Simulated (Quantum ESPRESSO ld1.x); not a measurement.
All-electron atom: the thorium ion Th2+ in [Rn] 5f1 6d1 (the NIST ground configuration). Method: Dirac Kohn-Sham, LDA (Slater exchange, Perdew-Wang correlation), spin-unpolarised, spherical densities, point nucleus; open shells are shared between the two j in proportion to 2j + 1; computed with ld1.x of Quantum ESPRESSO 7.5.

Normalised radial functions P(r) = r R(r) (large component), r in bohr:

```
   r/bohr * 5f5/2 (the largest magnitude, 0.816, reaches the edge; | marks zero)
0.0005576                             *
0.0007679                             *
 0.001058                             *
 0.001456                             *
 0.002006                             *
 0.002762                             *
 0.003804                             *
 0.005238                             *
 0.007213                             *
 0.009934                             *
  0.01368                             *
  0.01884                             *
  0.02594                             *
  0.03573                             *
   0.0492                             |*
  0.06776                             | *
  0.09331                             |   *
   0.1285                             |      *
    0.177                             |          *
   0.2437                             |            *
   0.3356                             |        *
   0.4622                             *
   0.6365               *             |
   0.8765     *                       |
    1.207  *                          |
    1.662      *                      |
    2.289             *               |
    3.152                    *        |
    4.341                         *   |
    5.979                            *|
    8.233                             *
    11.34                             *
```

5f5/2: eigenvalue -14.147 eV, 1 radial node at r = 0.458 bohr, <r> = 1.64 bohr, 90 % of the charge inside 2.69 bohr.

Run time: the calculation behind this took 0.85 s of wall time on one thread (processor not recorded).
